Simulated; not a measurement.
Ideal-gas functions of CH5AlOSi, SMILES `[CH2]1O[SiH2][AlH]1` at 600 K and 1 bar, from a frequency run at PBE0-D4/def2-TZVP.

Molar mass 88.12 g/mol, point group Cs (symmetry number 1), electronic degeneracy 1, moments of inertia 72.599, 116.736, 180.498 u Å². Harmonic wavenumbers (cm⁻¹, unscaled): 80, 316, 381, 392, 416, 526, 617, 635, 671, 745, 809, 966, 1020, 1197, 1220, 1458, 1902, 2178, 2179, 3021, 3062.

Use S(trans) = R[1.5 ln M + 2.5 ln T − 1.1517]; rotational temperatures θ = 24.2544 K / I; S(rot) = R[ln(√π/σ · √(T³/θAθBθC)) + 1.5]; for each mode x = 1.438777 ν̃/T, S = R[x/(eˣ − 1) − ln(1 − e⁻ˣ)] and H = RT x/(eˣ − 1); 1 cm⁻¹ = 0.0119627 kJ/mol; R = 8.31446 J/(mol·K).

Question: By hand: the entropy, in J/(mol·K).

Answer: Translation 179.2. Rotation: θ = 0.3341, 0.2078, 0.1344 K, giving 116.4. Vibration, mode by mode: 22.06, 10.82, 9.35, 9.13, 8.67, 6.91, 5.78, 5.58, 5.20, 4.51, 4.00, 2.97, 2.68, 1.92, 1.84, 1.16, 0.49, 0.28, 0.28, 0.05, 0.04, in all 103.7. Electronic 0.0. Sum 399.3 J/(mol·K).

Question: By hand: H − E and G − E in kJ/mol, counted from the electronic energy.

Answer: Zero-point energy ½ × 23791 × 0.0119627 = 142.3; thermal vibration 34.3; translation, rotation and pV give 4 RT = 20.0. H − E = 196.6 kJ/mol, and G − E = 196.6 − 600 × 399.3/1000 = -43.0 kJ/mol.

Vibration gives 26 % of the entropy, 22.1 J/(mol·K) of it from the mode under 150 cm⁻¹: soft modes count most, and the harmonic formula is weakest for them.

Wall times of runs on this molecule (9 atoms): PBE0-D4/def2-TZVP relaxation, 36 s; PBE0-D4/def2-TZVP vibrational analysis, 2.7 min. They ran on 2 threads of Arm Neoverse V1. The hosts were shared, so the times are rough. The program was a development build.
